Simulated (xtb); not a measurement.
Intended: B$_{2}$, triplet, at a GFN2-xTB geometry, atoms displaced at random by about 0.06 Å a coordinate, xtb 6.7.1 with GFN2-xTB.

xtb was given this input:
```
$ xtb mol.xyz --gfn 2 --chrg 0 --uhf 2 --ohess --iterations 3 --json

# file mol.xyz
2

B     -0.01512855    -0.00920136    -0.68441350
B     -0.07588206     0.03980541     0.68542406
```

The log (banner, timings and long lists left out):

```
          :  -> SCF convergence          0.1000000E-05 Eh   :
          :  -> wf. convergence          0.1000000E-03 e    :
          :  Broyden damping             0.4000000          :
          :  net charge                          0          :
          :  unpaired electrons                  2          :
          ...................................................

 iter      E             dE          RMSdq      gap      omega  full diag
   1     -2.2239556 -0.222396E+01  0.205E+01    1.48       0.0  T
   2     -2.2243037 -0.348049E-03  0.122E+01    1.53       1.0  T
   3     -2.2263706 -0.206693E-02  0.150E+00    1.84       1.0  T

   *** convergence criteria cannot be satisfied within 3 iterations ***

         #    Occupation            Energy/Eh            Energy/eV
      -------------------------------------------------------------
         1        2.0000           -0.4086901             -11.1210
         2        1.4998           -0.2755867              -7.4991
         3        1.4998           -0.2755867              -7.4991
         4        1.0005           -0.2682770              -7.3002 (HOMO)
         5                         -0.2007349              -5.4623 (LUMO)
         6                         -0.0527510              -1.4354
         7                         -0.0527510              -1.4354
         8                          1.4368507              39.0987
ERROR STOP

Error termination. Backtrace:
      -------------------------------------------------------------
                  HL-Gap            0.0675421 Eh            1.8379 eV
             Fermi-level           -0.2550468 Eh           -6.9402 eV

 transition dipole moment (au) for excitation:           3           4
     X       Y       Z
   0.0000   0.0000   0.0000  total (au/Debye):    0.000   0.000
 dE (eV)             :    0.199
 oscillator strength :  0.11676E-27

########################################################################
[ERROR] Program stopped due to fatal error
-3- Single point calculation terminated
-2- xtb_calculator_singlepoint: Electronic structure method terminated
-1- scf: Self consistent charge iterator did not converge
########################################################################

abnormal termination of xtb
```

**Question.** Find the mistake and give the fix.

**Answer.** --iterations 3 is too few SCF cycles. The run doesn't converge: `-1- scf: Self consistent charge iterator did not converge`. Mend: leave the default.
```diff
-$ xtb mol.xyz --gfn 2 --chrg 0 --uhf 2 --ohess --iterations 3 --json
+$ xtb mol.xyz --gfn 2 --chrg 0 --uhf 2 --ohess --json
```
The mended run converges to a total energy of -2.16337 Eh at the optimised geometry (the log's E column is the electronic part only). GFN2-xTB's triplet here has three electrons in the π pair (occupations 2, 1.5, 1.5, 1), so it is not the real ground triplet of B$_{2}$, which has two.
